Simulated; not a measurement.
Si₂RuC₄Cl₆O₄⁺, that is trans-Ru(SiCl3)2(CO)4 with one electron fewer, relaxed as a doublet with UKS r2SCAN-D4/def2-SVP, starting from the r2SCAN-D4/def2-SVP geometry of the neutral singlet. Force threshold 0.03 eV/Å.

In the def2 sets Ru takes a core potential; there is no spin–orbit coupling. The name describes the singlet; other states may take another shape.

Start:

```tsv
atom	x (Å)	y (Å)	z (Å)
Ru1	-0.0012	-0.0003	0.0000
Si2	-0.3038	1.1015	-2.1740
Cl3	-1.5667	2.7543	-2.1236
Cl4	1.4757	1.7721	-3.0198
Cl5	-1.1332	-0.1979	-3.5764
Si6	0.3051	-1.1010	2.1741
Cl7	-1.4684	-1.7894	3.0180
Cl8	1.5836	-2.7416	2.1225
Cl9	1.1220	0.2044	3.5787
C10	-1.7485	-0.8316	-0.2172
O11	-2.7715	-1.3188	-0.3444
C12	1.7459	0.8313	0.2183
O13	2.7689	1.3181	0.3462
C14	-0.8268	1.4969	0.9312
O15	-1.3100	2.3738	1.4768
C16	0.8235	-1.4975	-0.9320
O17	1.3055	-2.3745	-1.4785
```

```csv
step,energy (eV),largest force component (eV/Å),SCF passes
1,-105765.3869,1.803,25
2,-105765.6016,0.428,29
3,-105765.6557,0.260,24
4,-105765.6692,0.055,24
5,-105765.6693,0.009,27
```

Force components are those of the run's own axes.

End:

Cartesian coordinates in Å:
```
Ru -0.001 0.000 0.000
Si -0.311 1.116 -2.223
Cl -1.571 2.712 -2.023
Cl 1.510 1.716 -2.931
Cl -1.128 -0.277 -3.484
Si 0.314 -1.116 2.223
Cl -1.503 -1.734 2.927
Cl 1.588 -2.700 2.022
Cl 1.116 0.282 3.487
C -1.768 -0.834 -0.227
O -2.787 -1.313 -0.363
C 1.765 0.834 0.228
O 2.785 1.313 0.365
C -0.834 1.505 0.952
O -1.314 2.370 1.509
C 0.831 -1.505 -0.953
O 1.310 -2.370 -1.510
```

By distances, no bond broke or formed. The bond that changes most is Ru1–Si2, from 2.46 to 2.51 Å (atoms count from 1).

No frequencies were taken in this run, so the end may be a saddle point.

It took 52 s on 2 threads of AMD EPYC 7R13 on a shared host and a share (18 GiB) of an NVIDIA H100 80GB HBM3, peak host memory 1 GiB.
